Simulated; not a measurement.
# Nudged elastic band run: ClF2H3NSi

The input (input.yaml):

```yaml
crystal:
  periodic: [false, false, false]
  atoms:
    - { symbol: Si, position_ang: [0.04765, -0.024938, -0.309725] }
    - { symbol: H, position_ang: [0.079924, -0.107232, 1.167392] }
    - { symbol: Cl, position_ang: [1.954011, 0.023708, -1.083091] }
    - { symbol: F, position_ang: [-0.723606, 1.300653, -0.797313] }
    - { symbol: F, position_ang: [-0.718341, -1.288417, -0.947328] }
    - { symbol: "N", position_ang: [-0.024713, -0.000364, 3.624316] }
    - { symbol: H, position_ang: [-0.491791, -0.631122, 4.311138] }
    - { symbol: H, position_ang: [0.387667, 0.727712, 4.246311] }
magnetization:
  spin_polarized: true
  initial_magnetization: 1
basis:
  gaussian: { orbitals: "6-31G*" }
hamiltonian:
  xc: pbe
neb:
  order_check: false
  images: 9
  f_tol: 0.05
  max_iterations: 60
  final_atoms:
    - { symbol: Si, position_ang: [-0.05952701, 0.25830919, 0.09635697] }
    - { symbol: H, position_ang: [-0.59929714, 0.80667266, 2.86959757] }
    - { symbol: Cl, position_ang: [2.00994283, 0.08273257, -0.17950724] }
    - { symbol: F, position_ang: [-0.6859718, 0.84071438, -1.28238921] }
    - { symbol: F, position_ang: [-0.6470018, -1.25517281, 0.23937285] }
    - { symbol: "N", position_ang: [-0.03966651, -0.02516335, 3.06884737] }
    - { symbol: H, position_ang: [-0.40833727, -0.84051335, 2.5750093] }
    - { symbol: H, position_ang: [0.9406597, 0.13242071, 2.82441239] }
  initial_path:
    images:
      - { positions_ang: [[0.04765, -0.024938, -0.309725], [0.079924, -0.107232, 1.167392], [1.954011, 0.023708, -1.083091], [-0.723606, 1.300653, -0.797313], [-0.718341, -1.288417, -0.947328], [-0.024713, -0.000364, 3.624316], [-0.491791, -0.631122, 4.311138], [0.387667, 0.727712, 4.246311]] }
      - { positions_ang: [[0.03835462, -0.02001839, -0.24779162], [0.06385969, -0.08583197, 1.27590184], [1.96529024, 0.0205205, -1.00797548], [-0.72938513, 1.29931744, -0.74391688], [-0.72306609, -1.29089428, -0.86389413], [-0.02009974, -0.00032037, 3.51344092], [-0.49243135, -0.65982157, 4.16881773], [0.40827875, 0.73704863, 4.11711762]] }
      - { positions_ang: [[0.02905925, -0.01509878, -0.18585824], [0.04779539, -0.06443193, 1.38441167], [1.97656948, 0.017333, -0.93285996], [-0.73516426, 1.29798189, -0.69052076], [-0.72779118, -1.29337156, -0.78046027], [-0.01548648, -0.00027674, 3.40256584], [-0.49307171, -0.68852113, 4.02649746], [0.4288905, 0.74638525, 3.98792425]] }
      - { positions_ang: [[0.01976387, -0.01017917, -0.12392485], [0.03173108, -0.0430319, 1.49292151], [1.98784873, 0.0141455, -0.85774444], [-0.74094339, 1.29664633, -0.63712464], [-0.73251626, -1.29584884, -0.6970264], [-0.01087322, -0.00023311, 3.29169077], [-0.49371206, -0.7172207, 3.88417719], [0.44950225, 0.75572188, 3.85873087]] }
      - { positions_ang: [[0.01046849, -0.00525955, -0.06199147], [0.01566678, -0.02163187, 1.60143135], [1.99912797, 0.010958, -0.78262892], [-0.74672252, 1.29531077, -0.58372852], [-0.73724135, -1.29832611, -0.61359254], [-0.00625996, -0.00018948, 3.18081569], [-0.49435241, -0.74592026, 3.74185693], [0.470114, 0.76505851, 3.72953749]] }
      - { positions_ang: [[0.00117312, -0.00033994, -5.809e-05], [-0.00039753, -0.00023183, 1.70994119], [2.01040721, 0.0077705, -0.70751341], [-0.75250165, 1.29397521, -0.5303324], [-0.74196644, -1.30080339, -0.53015867], [-0.0016467, -0.00014585, 3.06994061], [-0.49499276, -0.77461983, 3.59953666], [0.49072575, 0.77439514, 3.60034411]] }
      - { positions_ang: [[-0.01096691, 0.05138988, 0.01922492], [-0.12017745, 0.16114906, 1.94187246], [2.01031434, 0.02276291, -0.60191217], [-0.73919568, 1.20332305, -0.68074376], [-0.72297351, -1.29167728, -0.37625237], [-0.00925066, -0.00514935, 3.06972196], [-0.47766166, -0.78779853, 3.39463118], [0.58071254, 0.64600025, 3.44515777]] }
      - { positions_ang: [[-0.02310694, 0.10311971, 0.03850793], [-0.23995737, 0.32252996, 2.17380374], [2.01022146, 0.03775532, -0.49631094], [-0.72588971, 1.11267088, -0.83115512], [-0.70398058, -1.28255116, -0.22234606], [-0.01685462, -0.01015285, 3.06950331], [-0.46033056, -0.80097723, 3.18972571], [0.67069933, 0.51760537, 3.28997142]] }
      - { positions_ang: [[-0.03524696, 0.15484954, 0.05779094], [-0.35973729, 0.48391086, 2.40573502], [2.01012858, 0.05274774, -0.39070971], [-0.71258374, 1.02201871, -0.98156648], [-0.68498766, -1.27342504, -0.06843976], [-0.02445858, -0.01515635, 3.06928466], [-0.44299947, -0.81415594, 2.98482024], [0.76068612, 0.38921048, 3.13478508]] }
      - { positions_ang: [[-0.04738699, 0.20657936, 0.07707396], [-0.47951722, 0.64529176, 2.6376663], [2.0100357, 0.06774015, -0.28510847], [-0.69927777, 0.93136655, -1.13197784], [-0.66599473, -1.26429893, 0.08546655], [-0.03206255, -0.02015985, 3.06906601], [-0.42566837, -0.82733464, 2.77991477], [0.85067291, 0.2608156, 2.97959873]] }
      - { positions_ang: [[-0.05952701, 0.25830919, 0.09635697], [-0.59929714, 0.80667266, 2.86959757], [2.00994283, 0.08273257, -0.17950724], [-0.6859718, 0.84071438, -1.28238921], [-0.6470018, -1.25517281, 0.23937285], [-0.03966651, -0.02516335, 3.06884737], [-0.40833727, -0.84051335, 2.5750093], [0.9406597, 0.13242071, 2.82441239]] }
```

Command:

```bash
$ dft run input.yaml --threads 4 --pin off --max-ram 5120MiB --backend cpu --events-out ev --progress --plain --runs-dir out
```

Output, in part (warnings, iteration lines):

```
NEB end point (image 0): max|allowed force component| = 2.399e-2 eV/Å (the criterion of neb.relax_end_points is 1.000e-2)
NEB end point (image 10): max|allowed force component| = 1.759e-2 eV/Å (the criterion of neb.relax_end_points is 1.000e-2)
NEB iter   1: max|band force component| = 8.780e0 eV/Å  barrier→ = 1.5646 eV  barrier← = 2.4059 eV  Δτ_max = 0.2000 Å  (586 SCF iters)
NEB iter   2: max|band force component| = 2.662e0 eV/Å  barrier→ = 0.3956 eV  barrier← = 1.2369 eV  Δτ_max = 0.2000 Å  (324 SCF iters)
NEB iter   3: max|band force component| = 1.810e0 eV/Å  barrier→ = 0.1836 eV  barrier← = 1.0249 eV  Δτ_max = 0.1985 Å  (325 SCF iters)
NEB iter   4: max|band force component| = 1.393e0 eV/Å  barrier→ = 0.1186 eV  barrier← = 0.9599 eV  Δτ_max = 0.2000 Å  (303 SCF iters)
NEB iter   5: max|band force component| = 1.532e0 eV/Å  barrier→ = 0.0728 eV  barrier← = 0.9141 eV  Δτ_max = 0.1006 Å  (295 SCF iters)
NEB iter   6: max|band force component| = 1.545e0 eV/Å  barrier→ = 0.0555 eV  barrier← = 0.8968 eV  Δτ_max = 0.1019 Å  (300 SCF iters)
NEB iter   7: max|band force component| = 1.500e0 eV/Å  barrier→ = 0.0541 eV  barrier← = 0.8954 eV  Δτ_max = 0.0502 Å  (299 SCF iters)
NEB iter   8: max|band force component| = 9.850e-1 eV/Å  barrier→ = 0.0513 eV  barrier← = 0.8926 eV  Δτ_max = 0.1006 Å  (295 SCF iters)
NEB iter   9: max|band force component| = 6.637e-1 eV/Å  barrier→ = 0.0597 eV  barrier← = 0.9010 eV  Δτ_max = 0.2000 Å  (287 SCF iters)
NEB iter  10: max|band force component| = 1.609e0 eV/Å  barrier→ = 0.1200 eV  barrier← = 0.9613 eV  Δτ_max = 0.1001 Å  (290 SCF iters)
NEB iter  11: max|band force component| = 2.735e0 eV/Å  barrier→ = 0.1219 eV  barrier← = 0.9633 eV  Δτ_max = 0.0507 Å  (284 SCF iters)
NEB iter  12: max|band force component| = 7.301e-1 eV/Å  barrier→ = 0.0730 eV  barrier← = 0.9143 eV  Δτ_max = 0.1010 Å  (289 SCF iters)
NEB iter  13: max|band force component| = 1.254e0 eV/Å  barrier→ = 0.0146 eV  barrier← = 0.8560 eV  Δτ_max = 0.1003 Å  (288 SCF iters)
NEB iter  14: max|band force component| = 1.361e0 eV/Å  barrier→ = 0.0087 eV  barrier← = 0.8501 eV  Δτ_max = 0.2000 Å  (288 SCF iters)
NEB iter  15: max|band force component| = 3.175e0 eV/Å  barrier→ = 0.0050 eV  barrier← = 0.8463 eV  Δτ_max = 0.1009 Å  (303 SCF iters)
NEB iter  16: max|band force component| = 7.568e-1 eV/Å  barrier→ = 0.0046 eV  barrier← = 0.8459 eV  Δτ_max = 0.2000 Å  (280 SCF iters)
NEB iter  17: max|band force component| = 1.214e0 eV/Å  barrier→ = 0.0027 eV  barrier← = 0.8440 eV  Δτ_max = 0.1005 Å  (301 SCF iters)
NEB iter  18: max|band force component| = 1.688e0 eV/Å  barrier→ = 0.0028 eV  barrier← = 0.8441 eV  Δτ_max = 0.0502 Å  (292 SCF iters)
NEB iter  19: max|band force component| = 1.550e0 eV/Å  barrier→ = 0.0029 eV  barrier← = 0.8443 eV  Δτ_max = 0.0504 Å  (293 SCF iters)
NEB iter  20: max|band force component| = 1.312e0 eV/Å  barrier→ = 0.0035 eV  barrier← = 0.8448 eV  Δτ_max = 0.1008 Å  (296 SCF iters)
NEB iter  21: max|band force component| = 1.029e0 eV/Å  barrier→ = 0.0037 eV  barrier← = 0.8451 eV  Δτ_max = 0.1005 Å  (290 SCF iters)
NEB iter  22: max|band force component| = 1.078e0 eV/Å  barrier→ = 0.0041 eV  barrier← = 0.8454 eV  Δτ_max = 0.2000 Å  (284 SCF iters)
NEB iter  23: max|band force component| = 9.762e-1 eV/Å  barrier→ = 0.0038 eV  barrier← = 0.8451 eV  Δτ_max = 0.2000 Å  (303 SCF iters)
NEB iter  24: max|band force component| = 1.622e0 eV/Å  barrier→ = 0.0037 eV  barrier← = 0.8450 eV  Δτ_max = 0.1023 Å  (290 SCF iters)
NEB iter  25: max|band force component| = 1.671e0 eV/Å  barrier→ = 0.0036 eV  barrier← = 0.8449 eV  Δτ_max = 0.1991 Å  (273 SCF iters)
NEB iter  26: max|band force component| = 2.148e0 eV/Å  barrier→ = 0.0036 eV  barrier← = 0.8450 eV  Δτ_max = 0.2000 Å  (282 SCF iters)
NEB iter  27: max|band force component| = 1.724e0 eV/Å  barrier→ = 0.0034 eV  barrier← = 0.8448 eV  Δτ_max = 0.1987 Å  (297 SCF iters)
NEB iter  28: max|band force component| = 1.344e0 eV/Å  barrier→ = 0.0035 eV  barrier← = 0.8449 eV  Δτ_max = 0.1983 Å  (292 SCF iters)
NEB iter  29: max|band force component| = 2.090e0 eV/Å  barrier→ = 0.0031 eV  barrier← = 0.8445 eV  Δτ_max = 0.1983 Å  (289 SCF iters)
NEB iter  30: max|band force component| = 1.353e0 eV/Å  barrier→ = 0.0028 eV  barrier← = 0.8441 eV  Δτ_max = 0.1939 Å  (293 SCF iters)
NEB iter  31: max|band force component| = 1.554e0 eV/Å  barrier→ = 0.0028 eV  barrier← = 0.8441 eV  Δτ_max = 0.2000 Å  (283 SCF iters)
NEB iter  32: max|band force component| = 1.398e0 eV/Å  barrier→ = 0.0029 eV  barrier← = 0.8442 eV  Δτ_max = 0.2000 Å  (290 SCF iters)
NEB iter  33: max|band force component| = 1.142e0 eV/Å  barrier→ = 0.0028 eV  barrier← = 0.8442 eV  Δτ_max = 0.2000 Å  (281 SCF iters)
NEB iter  34: max|band force component| = 1.156e0 eV/Å  barrier→ = 0.0024 eV  barrier← = 0.8437 eV  Δτ_max = 0.2000 Å  (288 SCF iters)
NEB iter  35: max|band force component| = 7.501e-1 eV/Å  barrier→ = 0.0018 eV  barrier← = 0.8431 eV  Δτ_max = 0.1996 Å  (290 SCF iters)
NEB iter  36: max|band force component| = 8.235e-1 eV/Å  barrier→ = 0.0009 eV  barrier← = 0.8422 eV  Δτ_max = 0.1013 Å  (301 SCF iters)
NEB iter  37: max|band force component| = 6.060e-1 eV/Å  barrier→ = 0.0002 eV  barrier← = 0.8415 eV  Δτ_max = 0.1003 Å  (285 SCF iters)
NEB iter  38: max|band force component| = 1.823e-1 eV/Å  barrier→ = -0.0006 eV  barrier← = 0.8408 eV  CI = image 1  Δτ_max = 0.1996 Å  (284 SCF iters)
NEB iter  39: max|band force component| = 2.772e-1 eV/Å  barrier→ = 0.0036 eV  barrier← = 0.8449 eV  CI = image 1  Δτ_max = 0.1005 Å  (294 SCF iters)
NEB iter  40: max|band force component| = 2.216e-1 eV/Å  barrier→ = 0.0048 eV  barrier← = 0.8461 eV  CI = image 1  Δτ_max = 0.1006 Å  (284 SCF iters)
NEB iter  41: max|band force component| = 1.907e-1 eV/Å  barrier→ = 0.0049 eV  barrier← = 0.8463 eV  CI = image 1  Δτ_max = 0.1001 Å  (288 SCF iters)
NEB iter  42: max|band force component| = 1.193e-1 eV/Å  barrier→ = 0.0053 eV  barrier← = 0.8466 eV  CI = image 1  Δτ_max = 0.1007 Å  (289 SCF iters)
NEB iter  43: max|band force component| = 1.485e-1 eV/Å  barrier→ = 0.0053 eV  barrier← = 0.8466 eV  CI = image 1  Δτ_max = 0.0501 Å  (294 SCF iters)
NEB iter  44: max|band force component| = 8.172e-2 eV/Å  barrier→ = 0.0052 eV  barrier← = 0.8465 eV  CI = image 1  Δτ_max = 0.0501 Å  (281 SCF iters)
NEB iter  45: max|band force component| = 8.734e-2 eV/Å  barrier→ = 0.0052 eV  barrier← = 0.8465 eV  CI = image 1  Δτ_max = 0.0251 Å  (288 SCF iters)
NEB iter  46: max|band force component| = 7.096e-2 eV/Å  barrier→ = 0.0052 eV  barrier← = 0.8465 eV  CI = image 1  Δτ_max = 0.0250 Å  (284 SCF iters)
NEB iter  47: max|band force component| = 7.201e-2 eV/Å  barrier→ = 0.0051 eV  barrier← = 0.8464 eV  CI = image 1  Δτ_max = 0.0250 Å  (286 SCF iters)
NEB iter  48: max|band force component| = 1.014e-1 eV/Å  barrier→ = 0.0051 eV  barrier← = 0.8464 eV  CI = image 1  Δτ_max = 0.0500 Å  (297 SCF iters)
NEB iter  49: max|band force component| = 1.930e-1 eV/Å  barrier→ = 0.0050 eV  barrier← = 0.8463 eV  CI = image 1  Δτ_max = 0.0998 Å  (289 SCF iters)
NEB iter  50: max|band force component| = 4.085e-1 eV/Å  barrier→ = 0.0050 eV  barrier← = 0.8463 eV  CI = image 1  Δτ_max = 0.1999 Å  (283 SCF iters)
NEB iter  51: max|band force component| = 7.633e-1 eV/Å  barrier→ = 0.0049 eV  barrier← = 0.8463 eV  CI = image 1  Δτ_max = 0.1988 Å  (294 SCF iters)
NEB iter  52: max|band force component| = 8.033e-1 eV/Å  barrier→ = 0.0049 eV  barrier← = 0.8463 eV  CI = image 1  Δτ_max = 0.2000 Å  (285 SCF iters)
NEB iter  53: max|band force component| = 1.127e0 eV/Å  barrier→ = 0.0049 eV  barrier← = 0.8463 eV  CI = image 1  Δτ_max = 0.1005 Å  (283 SCF iters)
NEB iter  54: max|band force component| = 5.318e-1 eV/Å  barrier→ = 0.0049 eV  barrier← = 0.8463 eV  CI = image 1  Δτ_max = 0.2000 Å  (283 SCF iters)
NEB iter  55: max|band force component| = 2.449e-1 eV/Å  barrier→ = 0.0049 eV  barrier← = 0.8463 eV  CI = image 1  Δτ_max = 0.1996 Å  (293 SCF iters)
NEB iter  56: max|band force component| = 2.552e-1 eV/Å  barrier→ = 0.0049 eV  barrier← = 0.8463 eV  CI = image 1  Δτ_max = 0.1013 Å  (291 SCF iters)
NEB iter  57: max|band force component| = 1.837e-1 eV/Å  barrier→ = 0.0049 eV  barrier← = 0.8463 eV  CI = image 1  Δτ_max = 0.1004 Å  (287 SCF iters)
NEB iter  58: max|band force component| = 1.299e-1 eV/Å  barrier→ = 0.0049 eV  barrier← = 0.8462 eV  CI = image 1  Δτ_max = 0.1002 Å  (288 SCF iters)
NEB iter  59: max|band force component| = 1.082e-1 eV/Å  barrier→ = 0.0049 eV  barrier← = 0.8462 eV  CI = image 1  Δτ_max = 0.1000 Å  (283 SCF iters)
NEB iter  60: max|band force component| = 1.883e-1 eV/Å  barrier→ = 0.0049 eV  barrier← = 0.8462 eV  CI = image 1  Δτ_max = 0.0502 Å  (284 SCF iters)
Error: NEB band did not converge after 60 iterations: max|band force component| = 1.88e-1 eV/Å (threshold 5.0e-2); raise `neb.max_iterations` in a new run, which can start from the last band evaluated (`neb.initial_path`, with `crystal.atoms` and `neb.final_atoms` set to its first and last images), …
```

It did not converge within its limit. The band didn't meet its force threshold, so its energies are provisional: the largest band force was still 0.19 eV/Å, and over the last iterations the top stayed at 0.00 eV. Neighbouring images lie up to 1.6 Å apart, so the band is torn or far too coarse. Inner images lie below an end point, which means an intermediate or an end that isn't the lowest structure nearby.

Final band (atoms are numbered from 1 in the order of the input):

```tsv
image	path coordinate (Å)	energy (kJ/mol)	Si1–H2 (Å)	H2–N6 (Å)
0	0.00	0.0	1.48	2.46
1	0.81	0.5	1.49	2.27
2	2.42	-71.0	2.54	1.03
3	4.04	-84.0	2.80	1.02
4	5.65	-78.2	3.06	1.02
5	7.27	-79.3	2.85	1.02
6	8.86	-70.0	2.79	1.03
7	10.45	-80.5	2.89	1.02
8	12.03	-76.0	2.91	1.02
9	13.62	-77.0	2.85	1.02
10	15.20	-81.2	2.88	1.02
```

Run time: 12 min on 4 threads of Arm Neoverse V1 (shared host), peak memory 0.21 GiB.
